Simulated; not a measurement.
Relative stability

Two relaxed structures of C2H4BF, closed shell (PBE0-D4/def2-TZVP; forces vanish, vibrations not checked).

A:

B1  (-0.542, 1.162, -0.210)
C2  (0.332, 0.103, 0.447)
C3  (0.303, -1.126, -0.069)
F4  (1.016, -2.134, 0.411)
H5  (-1.214, 0.855, -1.153)
H6  (-0.573, 2.287, 0.192)
H7  (0.976, 0.279, 1.304)
H8  (-0.298, -1.426, -0.922)
(Å)

B:

```xyz
8
angstrom
B -0.0661 0.3679 -0.6349
C 0.0977 -0.0067 0.7779
C -0.7013 -0.7858 0.0198
F 2.0924 -2.4090 -0.0581
H 0.1448 1.0596 -1.5680
H 1.4471 -1.7456 -0.0585
H 0.4408 0.0568 1.8020
H -1.3239 -1.6639 0.1275
```

Computed with an electronic-structure code (basis: def2-TZVPP); correlated methods freeze the cores. B3LYP uses VWN-RPA correlation.

Q: Which structure is lower at CCSD(T), and by how much? (An estimate is asked for; the value comes from the calculation.)

A: The calculation gives: A, by 58.3 kJ/mol (electronic energy, against the other). By their contacts, A is C₂H₄BF ([BH2][CH][CH][F]) and B is a complex of C₂H₃B ([BH]1[CH][CH]1) + HF.

All methods give the same order:

```tsv
method	E(B) − E(A) (kJ/mol)
PBE-D4	64.8
r2SCAN-D4	66.1
PBE0-D4	60.2
B3LYP-D4	68.4
wB97M-V	56.1
HF	67.0
MP2	44.8
CCSD	58.0
CCSD(T)	58.3
```

The T1 diagnostic stays at or below 0.013.

Labels in which every atom is bracketed show which atoms are joined, not bond orders.

For scale, one of the runs: CCSD(T)/def2-TZVPP, 180 basis functions, launched by `dft run in.yaml --threads 2 --pin off --events-out ev --progress --plain --max-ram 4352MiB`. The run took 40 s on 2 CPU threads of an Arm Neoverse V1 (shared host), with 1.8 GiB of host memory at its peak.
